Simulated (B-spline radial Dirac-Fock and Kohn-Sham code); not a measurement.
**Ionisation of each subshell: Rf²⁺**

System: rutherfordium as Rf²⁺ in the configuration [Rn] 5f14 7s2 (predicted ground configuration); nuclear rms radius 5.9532 fm (A = 267).

These are calculated numbers from a radial finite-basis atomic code; the model is ΔSCF Dirac-Fock with Breit, self-energy and vacuum polarisation, finite nucleus, configuration average. Correlation energy is missing from these numbers. Energies are counted from the vacuum level.

All terms are in eV, carry their sign (relaxation lowers the binding energy) and add up to the binding energy; ⟨r⟩ is the mean radius of the orbital in the initial state.

```
subshell  −ε (Koopmans)  relaxation    Gaunt  retardation      QED  binding energy  ⟨r⟩ (bohr)
      1s       158089.6     -119.93  -825.07        80.38  -399.76        156825.2       0.011
      2s        31246.1      -72.23  -108.08         8.90   -72.05         31002.7       0.046
   2p1/2        30253.3      -79.22  -179.73        14.85   -10.73         29998.5       0.037
   2p3/2        23055.5      -69.99  -104.87        26.92   -10.41         22897.2       0.049
      3s         8297.9      -42.58   -22.79         2.02   -16.73          8217.8       0.121
   3p1/2         7839.1      -44.60   -37.10         2.39    -3.00          7756.8       0.113
   3p3/2         6114.5      -39.50   -21.06         5.70    -2.97          6056.7       0.134
   3d3/2         5411.4      -43.76   -16.26         1.70     1.03          5354.1       0.115
   3d5/2         5093.1      -42.22   -11.54         1.84     0.29          5041.4       0.121
      4s         2326.7      -21.85    -5.68         0.51    -4.64          2295.0       0.261
   4p1/2         2109.9      -22.22    -9.30         0.56    -0.72          2078.2       0.258
   4p3/2         1628.5      -19.49    -4.72         1.45    -0.75          1605.0       0.297
   4d3/2         1290.3      -20.08    -2.97         0.26     0.32          1267.9       0.290
   4d5/2         1206.6      -19.33    -1.79         0.31     0.13          1185.9       0.301
   4f5/2          761.6      -20.69    -0.26        -0.11     0.33           740.9       0.282
   4f7/2          738.1      -20.29     0.29        -0.10     0.25           718.2       0.287
      5s          584.5       -9.93    -1.40         0.12    -1.25           572.1       0.530
   5p1/2          490.9       -9.63    -2.24         0.11    -0.15           479.0       0.544
   5p3/2          363.4       -7.89    -0.99         0.35    -0.16           354.7       0.624
   5d3/2          225.2       -7.04    -0.44         0.03     0.11           217.8       0.677
   5d5/2          206.0       -6.56    -0.17         0.05     0.06           199.3       0.705
   5f5/2          48.03       -4.48     0.15        -0.04     0.08           43.73       0.912
   5f7/2          44.81       -4.22     0.22        -0.04     0.06           40.84       0.940
      6s          109.9       -2.31    -0.25         0.02    -0.25           107.1       1.152
   6p1/2          77.65       -2.09    -0.37         0.01    -0.01           75.19       1.257
   6p3/2          54.59       -1.32    -0.12         0.05     0.00           53.20       1.515
      7s          22.36       -0.17    -0.02         0.00    -0.03           22.14       2.928
```

For the deepest level, K (1s), the Breit terms make up -0.475 % of the binding energy, QED -0.255 % and orbital relaxation -0.076 %.

Going to the tabulated ground configuration of the next ion removes an electron from Q1 (7s), computed at 22.14 eV. NIST lists 23.84 ± 0.04 eV as the ionisation energy of this species (theoretical), +1.70 eV from the computed value.
